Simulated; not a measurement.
Consider the formal exchange of groups at a C–C bond: `C[CH](F)[ZnH]` + `N#[C][GaH][Cl]` → `[CH3][Ga]([Cl])[C]#N` + `F[CH2][ZnH]`.

Gas-phase electronic energies from the program, PBE0-D4/def2-TZVP geometries. CCSD(T)/CBS adds triple-zeta CCSD(T) − MP2 to the extrapolated MP2 energy (def2 sets, frozen cores). DFT in def2-TZVPP. B3LYP here is the variant with VWN-RPA as its local correlation; programs differ in this. For Ga outer-core shells are correlated without core-valence functions, which leaves a few kJ/mol of doubt a bond. Scalar relativity is left out up to krypton.

```tsv
level	ΔE (kJ/mol)
PBE-D4	-35.4
PBE0-D4	-36.5
ωB97X-V	-34.5
r2SCAN	-35.5
B3LYP	-36.9
MP2/def2-TZVPP	-42.1
SCS-MP2/def2-TZVPP	-39.0
MP2/def2-QZVPP	-43.2
```

(1) What does CCSD(T)/CBS give? (Estimate.)

Largest T1 diagnostic among the species: 0.014.

Results:

(1) The calculation gave: -40.5 kJ/mol. The listed levels differ from it by 5.1, 4.0, 6.0, 5.0, 3.6, -1.6, 1.5, -2.7 kJ/mol.

In def2-TZVPP, CCSD(T) changes the Hartree–Fock value by −4.6 kJ/mol (the triples alone add −0.0 kJ/mol) and MP2 by −8.3 kJ/mol.

Wall times of runs on species here (5 to 9 atoms): PBE-D4/def2-TZVPP single point (4 runs), 1.9 to 3.1 s each; PBE0-D4/def2-TZVP vibrational analysis (3 runs), 54 s to 1.7 min each. They ran on 2 to 4 threads of AMD EPYC 7R43 or Intel Xeon Platinum 8175M (where recorded). Some hosts were shared, so the times are rough. The program was a development build.
